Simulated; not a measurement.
Gas-phase electronic energies from the program, PBE0-D4/def2-TZVP geometries. CCSD(T)/CBS is the MP2 limit (def2-TZVPP, def2-QZVPP) plus CCSD(T) − MP2 in def2-TZVPP, frozen cores. Functionals use def2-TZVPP. B3LYP here is the variant with VWN-RPA as its local correlation; programs differ in this. One conformer a species, not always the lowest. Close contacts that the SMILES don't draw, and that count in the energies: H···B 1.34 Å in `BB[SiH2]O`.

Reaction (formal exchange of groups at the Si–C bond): `BB[SiH](O)C=N` + CH₃NH₂ → `BB[SiH2]O` + `CNC=N`

```
             level  ΔE (kJ/mol)  difference from CCSD(T)/CBS
            PBE-D4        -48.4                        -24.3
         r2SCAN-D4        -41.1                        -17.0
          B3LYP-D4        -12.4                         11.7
           ωB97X-V        -17.9                          6.2
              PBE0        -40.1                        -16.0
             B3LYP        -12.2                         11.9
    MP2/def2-TZVPP        -40.0                        -15.9
SCS-MP2/def2-QZVPP        -21.2                          2.9
     MP2/CBS(def2)        -44.1                        -20.0
    CCSD/CBS(def2)        -11.3                         12.8
       CCSD(T)/CBS        -24.1                            0
```

Largest T1 diagnostic among the species: 0.014.

From PBE to PBE0 (25 % exact exchange), in def2-TZVPP and without D4, ΔE moves by +8.2 kJ/mol. In def2-TZVPP, CCSD(T) changes the Hartree–Fock value by −68.1 kJ/mol (the triples alone add −12.8 kJ/mol) and MP2 changes it by −88.1 kJ/mol.

CCSD(T)/CBS has its own doubt, a few kJ/mol and more with outer-core shells, so smaller differences from it don't rank the levels.

Wall times of runs on species here (7 to 13 atoms): PBE-D4/def2-TZVPP single point (4 runs), 1.1 to 3.3 s each on 2 to 4 threads; r2SCAN-D4/def2-TZVPP single point (4 runs), 2.1 to 6 s each on 2 to 4 threads; MP2/def2-QZVPP single point (4 runs), 4.9 to 36 s each on 2 to 4 threads; PBE0-D4/def2-TZVP vibrational analysis (3 runs), 25 s to 1.9 min each on 2 threads. They ran on Arm Neoverse V1 or Arm Neoverse V2 (where recorded). Some hosts were shared, so the times are rough. The program was a development build.
